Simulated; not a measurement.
All-electron atom: Fm LXVIII in [Ar] 3d10 4s2 4p3 (the NIST ground configuration).

All-electron calculation, scalar-relativistic Kohn-Sham, PBE, spin-unpolarised, spherical densities, point nucleus. Program: a radial shooting solver on a logarithmic mesh with Libxc functionals.

Energy parts (eV):
| part | energy |
|---|---|
| total | -835722.21 |
| kinetic | 1050387.04 |
| electron-nucleus | -2004112.52 |
| Hartree | 128230.34 |
| exchange-correlation | -10227.07 |

Orbitals (lengths in bohr, moments of r in powers of bohr):
orbital,occ.,eigenvalue (eV),<r^2>,<1/r>,<r^4>,<r>
1s,2,-147343.5,0.0002038,145.0,1.227e-07,0.01196
2s,2,-31927.58,0.003003,34.23,0.00001597,0.05013
2p,6,-26445.14,0.002830,26.96,0.00001605,0.04801
3s,2,-11254.60,0.01875,12.69,0.0005268,0.1279
3p,6,-9742.335,0.02064,10.69,0.0006573,0.1334
3d,10,-8661.282,0.01707,9.812,0.0004937,0.1212
4s,2,-5496.799,0.07237,6.171,0.007260,0.2535
4p,3,-4932.733,0.08140,5.427,0.009282,0.2680

The highest occupied level is 4p at -4932.7 eV. Summed over all electrons, <r^2> = 0.7443 bohr^2, which gives a Langevin (diamagnetic) susceptibility term of -0.59 x 10^-6 cm^3/mol.

The run behind this took 0.1 s on one thread (processor not recorded).
